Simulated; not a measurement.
Two isomers of CH10BNSi2: A = `B[SiH2][SiH](C)N`, B = `C[SiH]([SiH3])BN`.

Gas-phase electronic energies from the program, PBE0-D4/def2-TZVP geometries. CBS: MP2 limit from def2 TZ/QZ plus the TZ coupled-cluster correction, frozen cores. Functionals use def2-TZVPP. B3LYP here is the variant with VWN-RPA as its local correlation; programs differ in this. Each species was taken in one conformer, which may not be the lowest.

A:

```xyz
15

B     0.430   -2.198    0.821
Si    1.439   -0.986   -0.373
Si    0.083    0.973   -0.389
C    -1.661    0.524   -0.885
N     0.055    1.830    1.110
H     0.534   -2.119    2.011
H    -0.410   -2.935    0.391
H     1.584   -1.472   -1.776
H     2.781   -0.580    0.138
H     0.696    1.905   -1.378
H    -1.666   -0.032   -1.825
H    -2.134   -0.106   -0.126
H    -2.268    1.424   -1.008
H     0.855    2.392    1.356
H    -0.319    1.382    1.932
```

B:

Z-matrix (Å, degrees):
```
C
Si 1 1.886
H 1 1.092 2 110.7
H 1 1.092 2 111.3 3 120.4
H 1 1.093 2 110.3 3 -119.5
Si 2 2.345 1 109.4 3 -177.3
B 2 2.015 1 113.1 3 62.2
H 2 1.499 1 109.2 3 -61.7
H 6 1.491 2 111.8 1 55.6
H 6 1.490 2 111.0 1 176.1
H 6 1.491 2 110.8 1 -64.3
N 7 1.387 2 121.5 1 -137.9
H 7 1.201 2 121.2 1 44.0
H 12 1.007 7 123.2 2 -177.7
H 12 1.007 7 123.5 2 2.1
```

Q: Which is lower in electronic energy at CCSD(T)/CBS, and by how much? (An estimate is asked.)

A: the program gave: B, by 24.2 kcal/mol.

Q: Give E(B) − E(A) in kcal/mol with B2PLYP, PBE-D4, ωB97M-V, B3LYP-D4, B3LYP, r2SCAN-D4, CCSD(T)/def2-TZVPP. (An estimate is asked.)

A: The calculation gave: B2PLYP -25.2, PBE-D4 -26.0, ωB97M-V -25.0, B3LYP-D4 -24.9, B3LYP -25.6, r2SCAN-D4 -24.5, CCSD(T)/def2-TZVPP -25.1. None reverses the order clearly.

Largest T1 diagnostic: 0.014.

In def2-TZVPP, CCSD(T) changes the Hartree–Fock value by −2.3 kcal/mol (the triples alone add −0.4 kcal/mol) and MP2 changes it by −2.2 kcal/mol.

Wall times of runs on species here (15 atoms): PBE-D4/def2-TZVPP single point (2 runs), 1.4 to 3.2 s each; PBE0-D4/def2-TZVPP single point (2 runs), 1.6 to 4 s each; r2SCAN-D4/def2-TZVPP single point (2 runs), 2.2 to 6 s each; wB97M-V/def2-TZVPP single point (2 runs), 5.5 to 16 s each; PBE0-D4/def2-TZVP relaxation (2 runs), 22 to 26 s each; CCSD(T)/def2-TZVPP single point (2 runs), 4.3 to 16 min each. They ran on 4 threads of AMD EPYC 9R45 or Arm Neoverse V2. The hosts were shared with other jobs. The program was a development build.
